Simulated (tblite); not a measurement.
Compound: C4H10N2SSi.
Geometry (GFN2-xTB, Å), atoms numbered from 1 in this order:
```
atom  x, y, z in Å
C1    -3.193    0.019    0.257
N2    -2.004   -0.261    0.514
C3    -0.848   -0.017   -0.168
N4    -0.161    1.042   -0.064
C5    -0.338   -1.189   -0.960
C6     0.998   -0.912   -1.630
S7     2.389   -0.959   -0.453
Si8    2.482    1.059    0.292
H9    -3.527    0.510   -0.660
H10   -3.953   -0.242    0.983
H11   -0.582    1.777    0.498
H12   -1.091   -1.439   -1.716
H13   -0.245   -2.047   -0.290
H14    1.213   -1.691   -2.361
H15    0.993    0.059   -2.120
H16    3.917    1.152    0.579
H17    1.778    1.182    1.558
H18    2.165    1.962   -0.798
```

All values are computed: GFN2-xTB (tblite) harmonic vibrations without scaling, gas phase. Against measured fundamentals such values can be off by several per cent, at times by over 20. Modes of hydrogen on silicon can be 10 to 20 % off. One conformer, not necessarily the lowest.

Harmonic wavenumbers (cm⁻¹): 43.2, 55.6, 71.8, 115.3, 185.3, 216.2, 255.2, 278.2, 347.3, 373.0, 493.6, 505.5, 532.2, 538.9, 574.1, 676.0, 701.2, 731.4, 807.2, 816.5, 837.1, 871.5, 926.8, 953.7, 978.6, 1052.9, 1083.0, 1117.5, 1136.3, 1182.0, 1251.5, 1260.0, 1334.1, 1424.1, 1430.5, 1434.6, 1677.9, 1783.0, 2233.1, 2321.3, 2354.6, 2913.3, 2929.5, 2974.2, 2993.7, 3004.5, 3046.0, 3360.2.

A = 2717, B = 836.4, C = 690.3 MHz; mass 146.033 u (most abundant isotopes); point group C1, symmetry number 1.

Task: Zero-point energy?

Result: Half the sum of the wavenumbers: 29092 cm⁻¹ = 348.01 kJ/mol.

Task: Give the ideal-gas entropy at 298.15 K and 1 bar in the rigid-rotor, harmonic-oscillator model (classical rotation).

Result: Translation 171.01, rotation 124.29, vibration 134.47: S = 429.8 J/(mol K).

Task: And Cp and H(298.15 K) − H(0)?

Result: Cp = 168.82 J/(mol K), of which vibrations give 135.56 (their classical limit is 48 R = 399.1); H(298.15 K) − H(0) = 30.57 kJ/mol without the zero-point energy, 20.65 from vibrations.

Task: What must be added to the electronic energy to get the Gibbs energy at 298.15 K and 1 bar?

Result: ZPE + [H(298.15 K) − H(0)] − T·S = 348.01 + 30.57 − 128.14 = 250.44 kJ/mol.

Task: How do the functions run with temperature in this model?

Result: 
```json
{"T (K)": "150", "S (J/(mol K))": "338.8", "Cp (J/(mol K))": "103.3", "H − H(0) (kJ/mol)": "10.38", "G − H(0) (kJ/mol)": "-40.43", "ln q(vib)": "3.65"}
{"T (K)": "250", "S (J/(mol K))": "401.9", "Cp (J/(mol K))": "147.9", "H − H(0) (kJ/mol)": "22.94", "G − H(0) (kJ/mol)": "-77.54", "ln q(vib)": "6.49"}
{"T (K)": "400", "S (J/(mol K))": "485.1", "Cp (J/(mol K))": "208.6", "H − H(0) (kJ/mol)": "49.85", "G − H(0) (kJ/mol)": "-144.20", "ln q(vib)": "10.67"}
{"T (K)": "600", "S (J/(mol K))": "581.5", "Cp (J/(mol K))": "266.9", "H − H(0) (kJ/mol)": "97.80", "G − H(0) (kJ/mol)": "-251.12", "ln q(vib)": "16.02"}
{"T (K)": "900", "S (J/(mol K))": "701.1", "Cp (J/(mol K))": "321.9", "H − H(0) (kJ/mol)": "186.84", "G − H(0) (kJ/mol)": "-444.17", "ln q(vib)": "23.42"}
```

q(vib) and H(0) count from the zero-point level.

Task: Which modes carry the vibrational entropy at 298.15 K?

Result: 43.2 cm⁻¹: 21.37; 55.6 cm⁻¹: 19.28; 71.8 cm⁻¹: 17.17; 115.3 cm⁻¹: 13.30; 185.3 cm⁻¹: 9.52; 216.2 cm⁻¹: 8.33 J/(mol K); the other 42 give 45.52 together.

Hindered rotation and anharmonicity are outside this model. Other conformers, if any are populated, would add a mixing term that is left out. The structure is chiral; the term R ln 2 for an equal mix with its mirror image is left out.

The GFN2-xTB harmonic vibrations run behind this (18 atoms in its input) took 0.75 s on one thread of Intel Xeon Platinum 8488C. The host was shared, so the time is rough.
